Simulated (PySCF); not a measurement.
5-methylindole, C9H9N.
Numbering: `[CH3:1][c:2]1[cH:3][cH:4][c:5]2[nH:6][cH:7][cH:8][c:9]2[cH:10]1` (hydrogens: H11, H12, H13 on C1; H14 on C3; H15 on C4; H16 on N6; H17 on C7; H18 on C8; H19 on C10)

Method used: PBE0-D3(BJ)/def2-SVP geometry optimisation, gas phase in PySCF 2.14.0.

Problem. What internal coordinates does the optimisation give?

Solution. 
```
                  bond  length (Å)
                 C1–C2       1.503
                 C2–C3       1.415
                 C3–C4       1.386
                 C4–C5       1.398
                 C5–N6       1.372
                 N6–C7       1.373
                 C7–C8       1.371
                 C8–C9       1.434
                C9–C10       1.405
                C2–C10       1.390
                 C5–C9       1.420
C1–H11, C1–H12, C1–H13       1.101
                C3–H14       1.094
                C4–H15       1.093
                N6–H16       1.009
                C7–H17       1.089
                C8–H18       1.088
               C10–H19       1.094
```

Bonds in one row agree within 0.01 Å and their mean is given. A selection of angles:
```
     angle  degrees
 C2–C1–H11    111.3
H11–C1–H12    107.4
  C1–C2–C3    119.7
 C1–C2–C10    121.0
 C3–C2–C10    119.3
  C2–C3–C4    122.3
 C2–C3–H14    118.7
 C4–C3–H14    119.0
  C3–C4–C5    117.6
 C3–C4–H15    120.9
 C5–C4–H15    121.5
  C4–C5–N6    130.8
  C4–C5–C9    121.7
  N6–C5–C9    107.5
  C5–N6–C7    109.3
 C5–N6–H16    125.3
 C7–N6–H16    125.3
  N6–C7–C8    109.6
 N6–C7–H17    120.6
 C8–C7–H17    129.8
  C7–C8–C9    106.9
 C7–C8–H18    126.0
 C9–C8–H18    127.1
 C8–C9–C10    134.3
  C5–C9–C8    106.7
 C5–C9–C10    119.0
C9–C10–H19    119.9
 C2–C10–C9    120.1
C2–C10–H19    120.0
```

The 10 heavy atoms lie in one plane (0.007 Å rms). Of the pairs four or more bonds apart, H12···H19 is among the closest relative to their van der Waals radii: 2.43 Å, 101 % of the sum of Bondi's values. The 5-membered ring C5–N6–C7–C8–C9 has internal angles of 106.7° to 109.6° (sum 540°, against 540° for a flat polygon); it is planar, 0.00 Å rms from its mean plane, widest ring torsion 0°. The 6-membered ring C2–C3–C4–C5–C9–C10 has internal angles of 117.6° to 122.3°; it is planar, 0.00 Å rms from its mean plane, widest ring torsion 0°. N6 (pyrrole-type nitrogen) is planar (angles 125.3°, 125.3° and 109.3°, sum 360.0°, 0.00 Å off the plane of its three neighbours). The C–C distances run from 1.371 Å (C7–C8, aromatic) to 1.503 Å (C1–C2, drawn single), a spread of 0.132 Å.

Not checked by PBE0-D3(BJ)/def2-SVP frequencies.

Cost: the PBE0-D3(BJ)/def2-SVP geometry optimisation behind this (19 atoms in its input) took 4.4 min of wall time on one thread (processor not recorded).
